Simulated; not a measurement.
Reaction (formal exchange of groups at a B–B bond): `CB([SiH3])BS` + `N=C(F)Cl` → `CB([SiH3])Cl` + `N=C(F)BS`

Isolated molecules relaxed with PBE0-D4/def2-TZVP; ΔE leaves out vibrations. CCSD(T)/CBS is the MP2 limit (def2-TZVPP, def2-QZVPP) plus CCSD(T) − MP2 in def2-TZVPP, frozen cores. DFT in def2-TZVPP. B3LYP here is the variant with VWN-RPA as its local correlation; programs differ in this. One conformer a species, not always the lowest.

`CB([SiH3])BS`:

```xyz
13

C     0.231   -1.652    0.373
B    -0.212   -0.173    0.131
Si    0.835    1.301    1.051
B    -1.455    0.280   -0.852
S    -1.305    0.552   -2.602
H     0.953   -1.839   -0.441
H    -0.556   -2.399    0.254
H     0.780   -1.834    1.300
H     2.276    0.939    1.202
H     0.263    1.440    2.424
H     0.757    2.633    0.391
H    -2.561    0.505   -0.446
H    -0.007    0.246   -2.785
```

`N=C(F)Cl`:

Cartesian coordinates in Å:
```
N 0.234 0.944 -0.379
C 0.031 -0.261 -0.183
F 0.242 -1.153 -1.125
Cl -0.535 -1.042 1.253
H 0.029 1.512 0.434
```

`CB([SiH3])Cl`:

```xyz
10

C    -0.193   -1.506    0.486
B    -0.334    0.038    0.567
Si    0.405    1.337   -0.801
Cl   -1.200    0.759    1.918
H     0.832   -1.795    0.229
H    -0.803   -1.852   -0.360
H    -0.513   -2.041    1.381
H    -0.657    2.274   -1.260
H     0.975    0.645   -1.991
H     1.488    2.142   -0.169
```

`N=C(F)BS`:

```xyz
8

N    -0.515    0.927    0.943
C    -0.620    0.324   -0.150
F    -1.681    0.534   -0.965
B     0.427   -0.720   -0.703
S     1.856   -1.099    0.243
H    -1.296    1.560    1.118
H     0.270   -1.258   -1.751
H     1.557   -0.269    1.266
```

**Question.** Is it downhill or uphill in electronic energy at CCSD(T)/CBS, and by how much? (Best estimate.)

**Answer.** Computed: Downhill: ΔE = -42.8 kcal/mol.

**Question.** What do these levels give: B3LYP-D4, r2SCAN, B3LYP, SCS-MP2/def2-TZVPP, CCSD/def2-TZVPP, CCSD(T)/def2-TZVPP? (Estimate.)

**Answer.** The calculation gave: B3LYP-D4 -40.8, r2SCAN -39.5, B3LYP -41.0, SCS-MP2/def2-TZVPP -43.4, CCSD/def2-TZVPP -42.8, CCSD(T)/def2-TZVPP -42.7 kcal/mol.

Largest T1 diagnostic among the species: 0.016.

From PBE to PBE0 (25 % exact exchange), in def2-TZVPP and without D4, ΔE moves by −1.2 kcal/mol.

Wall-clock times of runs on species here (5 to 13 atoms): PBE0-D4/def2-TZVPP single point (4 runs), 1.4 to 6.5 s each on 2 to 4 threads; B3LYP-D4/def2-TZVPP single point (4 runs), 1.8 to 10 s each on 2 to 4 threads; MP2/def2-QZVPP single point (4 runs), 6.5 to 53 s each on 2 to 4 threads; PBE0-D4/def2-TZVP relaxation (4 runs), 16 s to 4.2 min each on 2 to 4 threads; CCSD(T)/def2-TZVPP single point (4 runs), 18 s to 3.4 min each on 2 to 4 threads; PBE0-D4/def2-TZVP vibrational analysis (3 runs), 40 s to 7.9 min each on 2 threads. They ran on Arm Neoverse V1 or Arm Neoverse V2 (where recorded). Some hosts were shared, so the times are rough. The program was a development build.
